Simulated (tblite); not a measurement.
Species: C₃H₁₁GeNSi₂.
Geometry (GFN2-xTB, Å), atoms numbered from 1 in this order:
```xyz
18
C3H11GeNSi2 angstrom
N     -3.344   -1.553    0.959
C     -2.231   -1.501    0.696
C     -0.859   -1.397    0.329
Si    -0.652   -0.113   -1.099
Si    -1.309    1.997   -0.386
C      1.186   -0.232   -1.604
Ge     2.472   -0.007   -0.134
H     -0.283   -1.080    1.201
H     -0.498   -2.380    0.022
H     -1.420   -0.672   -2.232
H     -1.391    2.924   -1.518
H     -2.615    1.955    0.269
H     -0.354    2.577    0.565
H      1.384   -1.191   -2.084
H      1.386    0.533   -2.353
H      2.390   -1.130    0.853
H      2.250    1.265    0.621
H      3.879    0.010   -0.647
```

Method: GFN2-xTB as coded in tblite; computed harmonic values from a numerical Hessian at the method's own geometry, unscaled. This tight-binding method is rough: wavenumbers can miss measured ones by several per cent, in bad cases by 10 to 20. Modes of hydrogen on germanium and silicon can be 10 to 20 % off. One conformer, not necessarily the lowest. The optimisation stopped once no atom felt more than 0.01 eV/Å.

Lowest wavenumbers of the output (negative numbers stand for imaginary wavenumbers):
```
mode    cm-1
  1     -43.9
  2      30.6
  3      39.4
  4      69.3
  5      99.8
  6     109.9
  7     148.1
  8     154.6
  9     217.4
 10     375.9
 11     410.6
 12     436.5
 13     443.4
 14     453.9
 15     470.3
```

**Question.** Is this structure a minimum?

**Answer.** Not by this Hessian. 1 mode is imaginary beyond 20i (44i cm⁻¹), so at this level the point lies at or near a first-order saddle. The curvature is small, so loose convergence or finite differences may be the whole cause.

**Question.** Which atoms move in the imaginary mode?

**Answer.** 44i: H11 (Si–H hydrogen) 34 %, H13 (Si–H hydrogen) 32 %, H12 (Si–H hydrogen) 30 %. These are shares of the mass-weighted motion.

**Question.** What is the remedy?

**Answer.** Step along that mode in both directions, optimise again with tighter thresholds and repeat the frequencies. The zero-point energy of this point (72.9 kcal/mol) counts the 47 real modes alone, and thermal corrections from it aren't those of a minimum.

Cost: the GFN2-xTB harmonic vibrations run behind this (18 atoms in its input) took 1.4 s on one thread of Arm Neoverse N1, with a peak memory of 0.18 GiB. The host was shared with other jobs.
